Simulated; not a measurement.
Cost and result for the atomization energy of CH$_{3}$FSeSi (`F[SiH]1C[Se]1`) (7 atoms, 7 bonds).

Total charge 0; spin multiplicity 1. Correlated methods include outer-core shells of Se, which these sets cover unevenly. Scalar relativity is left out up to krypton. Geometry: relaxed with PBE0-D4/def2-TZVP. Program: an electronic-structure code. All runs use 2 threads of an Arm Neoverse V1 on a shared host. Times are those of one run each, without the atoms' runs, and a repeat can differ threefold. Electronic energies, without spin–orbit coupling; frozen cores. CCSD(T)/CBS adds CCSD(T) − MP2 in def2-TZVPP to the MP2 limit, and its time is that of the two runs behind it. T1 = 0.011. With those shells the extrapolation isn't a true limit. B3LYP takes the VWN-RPA correlation (the form of Gaussian; ORCA's B3LYP/G).

CCSD(T)/CBS is a level of theory with its own doubt, some kJ/mol a heavy atom from the limit and from the frozen cores, so smaller differences don't rank the functionals.

| level | functions | wall time |
| --- | --- | --- |
| LDA (SPW92)/def2-TZVPP | 194 | 1.6 s |
| revPBE-D4/def2-TZVPP | 194 | 2.7 s |
| BLYP-D4/def2-TZVPP | 194 | 2.7 s |
| PBE-D4/def2-TZVPP (with forces) | 194 | 3.3 s |
| PBE0-D4/def2-TZVPP | 194 | 4.1 s |
| CCSD(T)/def2-SVP | 93 | 5.5 s |
| B3LYP-D4/def2-TZVPP (with forces) | 194 | 6 s |
| B2PLYP/def2-TZVPP | 194 | 7 s |
| PBE-QIDH/def2-TZVPP | 194 | 7.5 s |
| ωB97M-V/def2-TZVPP (with forces) | 194 | 16 s |
| MP2/def2-QZVPP | 363 | 23 s |
| CCSD(T)/def2-TZVPP | 194 | 100 s |
| CCSD(T)/CBS(def2) | – | 2.1 min |

Question: What atomization energy does each give, and how far from CCSD(T)/CBS? (Estimate.)

Answer: Computed: 
| level | atomization (kcal/mol) | difference from CCSD(T)/CBS | per bond |
| --- | --- | --- | --- |
| LDA (SPW92)/def2-TZVPP | 691.2 | 87.8 | 12.5 |
| revPBE-D4/def2-TZVPP | 595.5 | -7.9 | -1.1 |
| BLYP-D4/def2-TZVPP | 596.1 | -7.3 | -1.0 |
| PBE-D4/def2-TZVPP (with forces) | 611.7 | 8.3 | 1.2 |
| PBE0-D4/def2-TZVPP | 599.6 | -3.8 | -0.5 |
| CCSD(T)/def2-SVP | 551.8 | -51.6 | -7.4 |
| B3LYP-D4/def2-TZVPP (with forces) | 596.0 | -7.4 | -1.1 |
| B2PLYP/def2-TZVPP | 592.1 | -11.3 | -1.6 |
| PBE-QIDH/def2-TZVPP | 597.2 | -6.2 | -0.9 |
| ωB97M-V/def2-TZVPP (with forces) | 599.7 | -3.7 | -0.5 |
| MP2/def2-QZVPP | 611.0 | 7.6 | 1.1 |
| CCSD(T)/def2-TZVPP | 584.0 | -19.4 | -2.8 |
| CCSD(T)/CBS(def2) | 603.4 | 0.0 | 0.0 |

In def2-TZVPP, CCSD(T) changes the Hartree–Fock value by +154.2 kcal/mol (the triples alone add +11.2 kcal/mol) and MP2 changes it by +169.6 kcal/mol; breaking electron pairs costs correlation energy, which Hartree–Fock lacks. From r2SCAN to r2SCAN0 (25 % exact exchange), in def2-TZVPP and without D4, the atomization energy moves by −11.8 kcal/mol: exact exchange takes away binding that semilocal exchange gives to molecules. Leaving LDA and LC-ωPBE aside and taking each functional with its dispersion term where it has one, the values, not all of them listed here, spread over 33.9 kcal/mol, from BHLYP-D4 to PBE-D4. LDA lies +83.4 kcal/mol from PBE without D4, its usual overbinding.

For some Ge, Se and Sn compounds the MP2-based and the directly extrapolated limit differ by 10 to 25 kJ/mol.
